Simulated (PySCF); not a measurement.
TDDFT excited states: C3H10Ge

Compound: C3H10Ge.
Atom-mapped SMILES: `[CH3:1][GeH:2]([CH3:3])[CH3:4]` (hydrogens: H5, H6, H7 on C1; H8 on Ge2; H9, H10, H11 on C3; H12, H13, H14 on C4)

Geometry (PBE0-D3(BJ)/def2-SVP, Å), atoms numbered from 1 in this order:
```
atom  x, y, z in Å
C1    -0.1991    1.7791   -0.4733
Ge2    0.0833    0.1061    0.4999
C3     1.6446   -0.8255   -0.2222
C4    -1.5028   -1.0279    0.3413
H5     0.6775    2.4372   -0.3807
H6    -0.3671    1.5761   -1.5418
H7    -1.0760    2.3158   -0.0820
H8     0.3306    0.4260    1.9947
H9     1.8560   -1.7388    0.3533
H10    1.4679   -1.1111   -1.2703
H11    2.5353   -0.1809   -0.1855
H12   -1.6997   -1.2626   -0.7157
H13   -2.3877   -0.5204    0.7529
H14   -1.3641   -1.9741    0.8851
```

Method used: TDDFT CAM-B3LYP/def2-SVPD, vertical, gas phase, core orbitals frozen in the response (PySCF). The CAM-B3LYP/def2-SVPD calculation is non-relativistic and has no spin–orbit coupling, an omission that weighs most on germanium.

Q: List the vertical singlet excitations with oscillator strengths and describe the spectrum.

A: 

```
state  E (eV)  E (kJ/mol)  λ (nm)       f  |μ| (D)  main configurations (H = HOMO, L = LUMO)
   S1    7.91         764   156.7   0.072     1.55                            H-1/H→L (≥88%)
   S2    7.92         764   156.6   0.073     1.55                            H-1/H→L (≥88%)
   S3    8.27         798   150.0  0.0061     0.44                               H-2→L (85%)
   S4    8.61         831   143.9   0.085     1.62                      H-1/H→L+1/L+2 (≥73%)
   S5    8.64         834   143.5  0.0001     0.04                      H-1/H→L+1/L+2 (≥77%)
   S6    8.70         839   142.6   0.015     0.68                      H-1/H→L+1/L+2 (≥73%)
   S7    8.70         839   142.6   0.014     0.66                      H-1/H→L+1/L+2 (≥65%)
   S8    8.78         848   141.1   0.107     1.79                        H-2→L+1/L+2 (≥73%)
   S9    8.79         848   141.1   0.105     1.77                        H-2→L+1/L+2 (≥74%)
```

Triplets (Tamm–Dancoff): T1 7.70 eV, H-1/H→L (≥75%); T2 7.70 eV, H-1/H→L (≥75%); T3 7.92 eV, H-2→L (60%), H-2→L+3 (14%).

The lowest singlet level (S1/S2) lies at 7.91 eV (157 nm, vacuum ultraviolet) and is of moderate strength. The strongest level in the table is S8/S9 at 8.78 eV (141 nm, f = 0.211 summed). It is the last of those listed, so stronger ones may follow. S1/S2, S6/S7 and S8/S9 lie within about 0.01 eV of each other in each set. Löwdin shares by element: HOMO (one of a set within 0.03 eV) carbon 56%, germanium 22% (atoms not listed hold the other 22%); LUMO germanium 31%, carbon 28% (atoms not listed hold the other 41%). The oscillator strengths of these states sum to 0.477; summed over the whole spectrum of an exact calculation they would give the number of electrons, 60 (Thomas–Reiche–Kuhn). Weighted by f, the mean energy of these states is 8.48 eV. The listed states span 0.87 eV. The vertical ionisation energy (ΔSCF) is 10.46 eV, 1.67 eV above S9. Orbitals of the list HOMO-3 to LUMO+2 that lie within 0.01 eV of each other are written together with a slash and their weights summed (≥ marks a lower bound); for degenerate orbitals outside that list single weights are arbitrary. Singlets were solved by full linear response, triplets in the Tamm–Dancoff approximation. The highest level found (9.06 eV, f 0.083 so far) is left out, since the window may have cut off a degenerate partner.

Time: 83 s of wall time. Hardware: Arm Neoverse V1, one thread, shared host.
